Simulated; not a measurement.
The gradient vanishes at this geometry of [HfH5]− (point group D3h).

```xyz
6

Hf     0.0000     0.0000     0.0000
H      0.0000     0.0000     1.9876
H      0.0000     0.0000    -1.9876
H      1.8997     0.0000     0.0000
H     -0.9499     1.6452     0.0000
H     -0.9499    -1.6452     0.0000
```
Charge -1, spin multiplicity 1.

Q: A frequency calculation with PBE/def2-TZVPD with def2 ECPs, restricted as run follows. What does it show?

A: Saddle of order 2, 361i, 361i cm⁻¹. Harmonic wavenumbers (cm⁻¹): 361i, 361i, 405, 617, 617, 649, 649, 1258, 1437, 1512, 1512, 1595. The lowest imaginary mode moves mainly H2, H3. Stepping along it and relaxing lowers the energy by 14.06 kJ/mol: the bonds are kept, in a shape that is five-coordinate with largest angles of 135° and 135° (that point against this one: H–Hf 1.92/1.94 against 1.90/1.99 Å; sorted bond angles differing by up to 45°), and the point group is then C4v (minimum). Spin–orbit coupling is left out, which matters for heavy atoms.
